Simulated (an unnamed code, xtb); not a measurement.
C4H9NOSe: 5 structures ranked

5 gas-phase structures of C4H9NOSe, from a drawn sample of its isomers (lower ones may exist). Each was relaxed with GFN2-xTB; where two conformers were screened, the lower at r2SCAN-D4/def2-SVP is listed:

A. `C[C@H]([SeH])CC(N)=O`, a singlet
B. `C[Se]CCC(N)=O`, a singlet
C. `CN(C)C(=O)C[SeH]`, a singlet
D. `C[Se]CCNC=O`, a singlet
E. `CC[Se]CC(N)=O`, a singlet

Task: Make a reasoned guess at their ranking by r2SCAN-D4/def2-SVP single-point energy.

Result: Calculated order at r2SCAN-D4/def2-SVP: A (0.0), E (0.1), B (5.7), D (35.2), C (41.6) kJ/mol. Less than 1 kcal/mol parts A and E, so the order within that pair means little.

Energies above the lowest of each column, in kJ/mol; the last columns are at B3LYP/def2-SVP geometries:

```csv
structure,GFN2-xTB,HF/STO-3G,r2SCAN-D4/def2-SVP,B3LYP/def2-SVP,CCSD(T)/def2-SVP + ΔMP2/def2-TZVPP
A,4.8,42.0,0.0,0.0,0.0
E,22.8,0.0,0.1,4.4,1.5
B,28.2,0.3,5.7,9.8,8.9
D,40.8,14.8,35.2,35.3,41.9
C,0.0,27.1,41.6,46.2,58.7
```

CCSD(T)/def2-SVP + ΔMP2/def2-TZVPP puts A lowest, with E within 1 kcal/mol; GFN2-xTB picks C. Flexible structures stand in one conformer each, not always the lowest. The ΔMP2 step shifts differences by up to 21.6 kJ/mol, which makes them less sure. ΔMP2 is the change of the MP2 energy from the smaller to the larger basis.

Over these structures GFN2-xTB departs from r2SCAN-D4/def2-SVP by 17.8 kJ/mol on average once a common shift is removed. The r2SCAN-D4/def2-SVP energy: about 2.9 s on a shared host (unnamed code).

Hardware used for the timed runs behind this: 4 threads of Arm Neoverse V1. The machines were shared, and the unnamed code was a development build.
